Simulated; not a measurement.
Consider the redistribution: `[Cl][GeH]1[CH2][O]1` + `C=[N][GaH][CH3]` → `C=[N][GeH]1[CH2][O]1` + `[CH3][GaH][Cl]`.

Program: an electronic-structure code. Geometries: PBE0-D4/def2-TZVP. ΔE: electronic, gas phase. CBS: MP2 limit from def2 TZ/QZ plus the TZ coupled-cluster correction, frozen cores. Functionals use def2-TZVPP. For Ga, Ge outer-core shells are correlated without core-valence functions, which leaves a few kJ/mol of doubt a bond. Scalar relativity is left out up to krypton. One conformer a species, not always the lowest.

```csv
species,r2SCAN-D4 energy (Eh)
`[Cl][GeH]1[CH2][O]1`,-2652.30125
`C=[N][GaH][CH3]`,-2059.36766
`C=[N][GeH]1[CH2][O]1`,-2286.09934
`[CH3][GaH][Cl]`,-2425.58512
```

**Question.** Work out ΔE.

**Answer.** ΔE = (-2286.09934) + (-2425.58512) − (-2652.30125) − (-2059.36766) = -0.01555 Eh = -0.42 eV. CCSD(T)/CBS gives -0.47 eV.

Largest T1 diagnostic among the species: 0.015.

From PBE to PBE0 (25 % exact exchange), in def2-TZVPP and without D4, ΔE moves by −0.05 eV. In def2-TZVPP, CCSD(T) changes the Hartree–Fock value by +0.08 eV (the triples alone add +0.01 eV) and MP2 changes it by +0.08 eV.

Wall times of runs on species here (7 to 10 atoms): PBE0-D4/def2-TZVPP single point (4 runs), 1.6 to 2.7 s each; CCSD(T)/def2-TZVPP single point (4 runs), 34 s to 2.1 min each. They ran on 2 to 4 threads of various AMD EPYC, Arm Neoverse and Intel Xeon processors (where recorded). Some hosts were shared, and the program was a development build.
